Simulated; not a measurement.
All-electron atom: the uranium ion U+ in [Rn] 5f3 7s2.

Method: scalar-relativistic Kohn-Sham, PBE, spin-polarised, spherical densities, point nucleus; open shells are filled with parallel spins first (spin-orbit coupling, left out, can overturn this in heavy ions); computed with a radial shooting solver on a logarithmic mesh with Libxc functionals.

Energy parts (eV):
| part | energy |
|---|---|
| total | -761344.90 |
| kinetic | 896655.54 |
| electron-nucleus | -1927816.35 |
| Hartree | 282650.98 |
| exchange-correlation | -12835.07 |

Orbitals (lengths in bohr, moments of r in powers of bohr; r(max) is where P^2 peaks; r(90%) holds 90 % of the orbital's charge):
1s up: occ. 1; eigenvalue (eV) -116118.1; <r> 0.01363; r(90%) 0.0253; r(max) 0.008112
1s down: occ. 1; eigenvalue (eV) -116118.1; <r> 0.01363; r(90%) 0.0253; r(max) 0.008112
2s up: occ. 1; eigenvalue (eV) -21716.81; <r> 0.05726; r(90%) 0.0895; r(max) 0.04826
2s down: occ. 1; eigenvalue (eV) -21716.80; <r> 0.05726; r(90%) 0.0895; r(max) 0.04826
2p up: occ. 3; eigenvalue (eV) -18029.81; <r> 0.05340; r(90%) 0.0874; r(max) 0.04127
2p down: occ. 3; eigenvalue (eV) -18029.80; <r> 0.05340; r(90%) 0.0874; r(max) 0.04127
3s up: occ. 1; eigenvalue (eV) -5488.584; <r> 0.1478; r(90%) 0.217; r(max) 0.1366
3s down: occ. 1; eigenvalue (eV) -5488.327; <r> 0.1478; r(90%) 0.217; r(max) 0.1366
3p up: occ. 3; eigenvalue (eV) -4465.673; <r> 0.1521; r(90%) 0.228; r(max) 0.1395
3p down: occ. 3; eigenvalue (eV) -4465.405; <r> 0.1521; r(90%) 0.228; r(max) 0.1395
3d up: occ. 5; eigenvalue (eV) -3581.625; <r> 0.1384; r(90%) 0.214; r(max) 0.1140
3d down: occ. 5; eigenvalue (eV) -3581.419; <r> 0.1383; r(90%) 0.214; r(max) 0.1140
4s up: occ. 1; eigenvalue (eV) -1404.145; <r> 0.3201; r(90%) 0.458; r(max) 0.3043
4s down: occ. 1; eigenvalue (eV) -1403.975; <r> 0.3201; r(90%) 0.458; r(max) 0.3043
4p up: occ. 3; eigenvalue (eV) -1070.189; <r> 0.3449; r(90%) 0.498; r(max) 0.3254
4p down: occ. 3; eigenvalue (eV) -1070.049; <r> 0.3449; r(90%) 0.498; r(max) 0.3254
4d up: occ. 5; eigenvalue (eV) -735.1618; <r> 0.3580; r(90%) 0.529; r(max) 0.3285
4d down: occ. 5; eigenvalue (eV) -735.0097; <r> 0.3580; r(90%) 0.529; r(max) 0.3285
4f up: occ. 7; eigenvalue (eV) -380.0891; <r> 0.3546; r(90%) 0.550; r(max) 0.2855
4f down: occ. 7; eigenvalue (eV) -379.8425; <r> 0.3546; r(90%) 0.549; r(max) 0.2856
5s up: occ. 1; eigenvalue (eV) -317.9095; <r> 0.6674; r(90%) 0.942; r(max) 0.6331
5s down: occ. 1; eigenvalue (eV) -317.0450; <r> 0.6665; r(90%) 0.940; r(max) 0.6327
5p up: occ. 3; eigenvalue (eV) -214.9997; <r> 0.7521; r(90%) 1.07; r(max) 0.7041
5p down: occ. 3; eigenvalue (eV) -213.8190; <r> 0.7507; r(90%) 1.07; r(max) 0.7033
5d up: occ. 5; eigenvalue (eV) -106.9601; <r> 0.8845; r(90%) 1.29; r(max) 0.7972
5d down: occ. 5; eigenvalue (eV) -105.4274; <r> 0.8824; r(90%) 1.28; r(max) 0.7955
5f up: occ. 3; eigenvalue (eV) -11.3413; <r> 1.444; r(90%) 2.34; r(max) 1.062
5f down: occ. 0; eigenvalue (eV) -9.7221; <r> 1.482; r(90%) 2.43; r(max) 1.060
6s up: occ. 1; eigenvalue (eV) -56.0167; <r> 1.466; r(90%) 2.08; r(max) 1.348
6s down: occ. 1; eigenvalue (eV) -54.3011; <r> 1.473; r(90%) 2.09; r(max) 1.350
6p up: occ. 3; eigenvalue (eV) -31.1129; <r> 1.799; r(90%) 2.59; r(max) 1.607
6p down: occ. 3; eigenvalue (eV) -29.7696; <r> 1.818; r(90%) 2.62; r(max) 1.615
7s up: occ. 1; eigenvalue (eV) -10.0450; <r> 3.664; r(90%) 5.25; r(max) 3.275
7s down: occ. 1; eigenvalue (eV) -9.7472; <r> 3.727; r(90%) 5.34; r(max) 3.329

The highest occupied level is 7s down at -9.747 eV. Spin moment in Bohr magnetons: 3. For comparison, the ionisation energy in NIST's Atomic Spectra Database is 11.6 eV (measured). In exact Kohn-Sham theory the highest level is minus the ionisation energy, but local and semilocal functionals leave it too shallow, through self-interaction and a potential that decays too fast; potentials with the right tail come closer. Summed over all electrons, <r^2> = 83.80 bohr^2, which gives a Langevin (diamagnetic) susceptibility term of -66.4 x 10^-6 cm^3/mol.

The calculation behind this needed 0.38 s on one thread (processor not recorded).
